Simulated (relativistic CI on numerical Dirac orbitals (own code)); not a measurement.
## Inner-shell lines of Ge¹¹⁺

Method of calculation: Dirac-Coulomb-Breit CI, orbitals from a KLI potential per configuration, a model potential for QED, unscaled Slater integrals (own radial code, finite nucleus).

Configuration list (outside the closed core 2s2 2p6 3s2 3p6): 1s2 3d3, 1s 3d3 4p. Levels of other configurations are missing.

The table holds the strongest lines. The upper levels have an inner-shell vacancy. Auger decay, open to those above the ionisation limit, is not computed, and radiative decays to configurations outside the model are missing too. Absolute energies can be off by a few tenths of a per cent, and with unscaled integrals term splittings come out 10 to 25 % too wide, so close lines can change order. LS names give the leading component, which can be well under half, for lower levels too. Brackets number the levels in order of energy.

| λ (Å) | Upper | Lower | A (s⁻¹) | gA (s⁻¹) |
| --- | --- | --- | --- | --- |
| 1.10159 | 1s 3d3 4p 2H°_11/2 [102] | 1s2 3d3 2H_11/2 [13] | 1.02e+13 | 1.22e+14 |
| 1.10146 | 1s 3d3 4p 4G°_11/2 [51] | 1s2 3d3 4F_9/2 [4] | 1.56e+13 | 1.87e+14 |
| 1.10144 | 1s 3d3 4p 2F°_7/2 [191] | 1s2 3d3 2F_7/2 [16] | 1.41e+13 | 1.13e+14 |
| 1.10142 | 1s 3d3 4p 4D°_7/2 [55] | 1s2 3d3 4F_9/2 [4] | 1.67e+13 | 1.34e+14 |
| 1.10135 | 1s 3d3 4p 2H°_9/2 [155] | 1s2 3d3 2H_9/2 [12] | 1.38e+13 | 1.38e+14 |
| 1.10135 | 1s 3d3 4p 4G°_9/2 [57] | 1s2 3d3 4F_7/2 [3] | 1.68e+13 | 1.68e+14 |
| 1.10135 | 1s 3d3 4p 4G°_11/2 [60] | 1s2 3d3 4F_9/2 [4] | 1.69e+13 | 2.03e+14 |
| 1.1013 | 1s 3d3 4p 2I°_13/2 [166] | 1s2 3d3 2H_11/2 [13] | 2.87e+13 | 4.02e+14 |
| 1.10129 | 1s 3d3 4p 2H°_11/2 [132] | 1s2 3d3 2G_9/2 [9] | 1.42e+13 | 1.71e+14 |
| 1.10128 | 1s 3d3 4p 2G°_9/2 [202] | 1s2 3d3 2F_7/2 [16] | 1.56e+13 | 1.56e+14 |
| 1.10126 | 1s 3d3 4p 4F°_9/2 [66] | 1s2 3d3 4F_9/2 [4] | 2.27e+13 | 2.27e+14 |
| 1.10126 | 1s 3d3 4p 2D°_5/2 [204] | 1s2 3d3 2F_7/2 [16] | 2.00e+13 | 1.20e+14 |
| 1.10126 | 1s 3d3 4p 2I°_11/2 [172] | 1s2 3d3 2H_9/2 [12] | 2.05e+13 | 2.47e+14 |
| 1.10125 | 1s 3d3 4p 2F°_7/2 [224] | 1s2 3d3 2D_5/2 [18] | 1.85e+13 | 1.48e+14 |
| 1.10124 | 1s 3d3 4p 2G°_9/2 [174] | 1s2 3d3 2H_11/2 [13] | 2.53e+13 | 2.53e+14 |
| 1.10124 | 1s 3d3 4p 2D°_3/2 [206] | 1s2 3d3 2F_5/2 [17] | 2.89e+13 | 1.16e+14 |
| 1.10122 | 1s 3d3 4p 2G°_9/2 [205] | 1s2 3d3 2F_7/2 [16] | 1.51e+13 | 1.51e+14 |
| 1.1012 | 1s 3d3 4p 2G°_7/2 [209] | 1s2 3d3 2F_5/2 [17] | 1.88e+13 | 1.50e+14 |
| 1.10119 | 1s 3d3 4p 2F°_7/2 [227] | 1s2 3d3 2D_5/2 [18] | 1.43e+13 | 1.14e+14 |
| 1.10116 | 1s 3d3 4p 2F°_5/2 [229] | 1s2 3d3 2D_3/2 [19] | 2.19e+13 | 1.31e+14 |

Run time: the calculation behind this took 0.36 s of wall time on one thread (processor not recorded).
